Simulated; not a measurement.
Input (MP2/def2-TZVP):

Input:
```yaml
crystal:
  periodic: [false, false, false]
  atoms:
    - {symbol: Ge, position_ang: [-0.00000000, -0.00000000, -0.04867710]}
    - {symbol: H, position_ang: [0.00000000, 0.00000000, 1.55766720]}
basis:
  gaussian:
    orbitals: def2-TZVP
magnetization: {spin_polarized: true, initial_magnetization: 1}
correlation: {method: mp2, electrons: outside_noble_gas}
relax: {f_tol: 0.003, max_steps: 100}
```

End of the output:

```
integrals: 0.01 GiB planned
382 factors; integrals over basis functions are off by at most 2.6e-4 eV
mean field: 0.10 GiB planned
mean field evaluation 64: about -56487.9525 eV, gradient 1.7e-6 eV
mean field -56487.95253892 eV, -2075.8939668960 hartree, gradient 1.2e-6 eV, S^2 0.764978; 5 other end points of the search recorded, 0 dependent functions left out
14 core orbitals not correlated
reference -56487.95253892 eV, -2075.8939668960 hartree; 3, 2 occupied and 37, 38 virtual orbitals, 382 factors
densities: 0.08 GiB planned
second order -1.96913550 eV of doubles, -0.00000000 eV of singles
the calculation of the forces begins
Total energy: -56489.92167442 eV, -2075.9663312909 hartree
Atom 0 at    -0.000000     0.000000    -0.042682 Å, force    -0.000000    -0.000000     0.000001 eV/Å
Atom 1 at     0.000000    -0.000000     1.551672 Å, force     0.000000    -0.000000    -0.000001 eV/Å
Dipole moment:    -0.000000    -0.000000    -0.003272 e Å
Checks for a lower state left out: cluster_reference
```
